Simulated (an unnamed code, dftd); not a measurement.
Species: BSiH4, charge 0, doublet. BSiH4 (SMILES B[SiH2], doublet).
B3LYP-D3(BJ)/def2-TZVP minimum from the unnamed code:
```xyz
6

B     -0.7753    -1.0677     0.3304
H     -0.3497    -1.9010     1.0648
H     -1.8734    -1.1604    -0.1174
Si     0.3212     0.4423    -0.1369
H     -0.0948     1.5399    -1.0374
H      1.6984     0.6683     0.3540
```
Charge 0, spin multiplicity 2.

Wanted: enthalpy of formation at 298 K (by atomisation, with harmonic B3LYP-D3(BJ) thermal terms and the atoms' measured values of the G2/97 table; no spin-orbit terms), in kJ/mol. UHF or UKS for unpaired electrons; spin-orbit terms are left out. Correlated methods leave the cores frozen. Rows without X2C or -DK are non-relativistic. CBS(X,Y): correlation extrapolated as X^-3, Hartree-Fock from the larger set. A bracket is a step between two methods taken in the basis named. The functionals are non-relativistic, so their misses hold any scalar relativity. '+ core + X2C': CCSD(T) terms for core correlation (cc-pwCVTZ, 1s frozen past Ne) and scalar relativity (cc-pVTZ-DK). For partners of very few electrons the exact lower level stands in for a higher one.

```csv
level,program,enthalpy of formation at 298 K (kJ/mol),difference against the last row
PBE-D4/def2-TZVPD,unnamed code + dftd4,260.1,-9.9
r2SCAN/def2-TZVPD,unnamed code,242.4,-27.6
B3LYP-D3(BJ)/def2-TZVPD,unnamed code + dftd3,245.0,-25.0
B3LYP/def2-TZVPD,unnamed code,260.1,-9.9
CAM-B3LYP-D3(BJ)/def2-TZVPD,unnamed code + dftd3,247.1,-22.9
MP2/cc-pV(D+d)Z,unnamed code,401.1,131.1
"MP2/CBS(cc-pV(T+d)Z,cc-pV(Q+d)Z)",unnamed code,283.8,13.8
CCSDT(Q)/cc-pV(D+d)Z,unnamed code,392.5,122.5
"CCSD(T)/CBS(cc-pV(T+d)Z,cc-pV(Q+d)Z) + [CCSDT(Q) - CCSD(T)]/cc-pV(T+d)Z + core + X2C",unnamed code,270.0,0.0
```
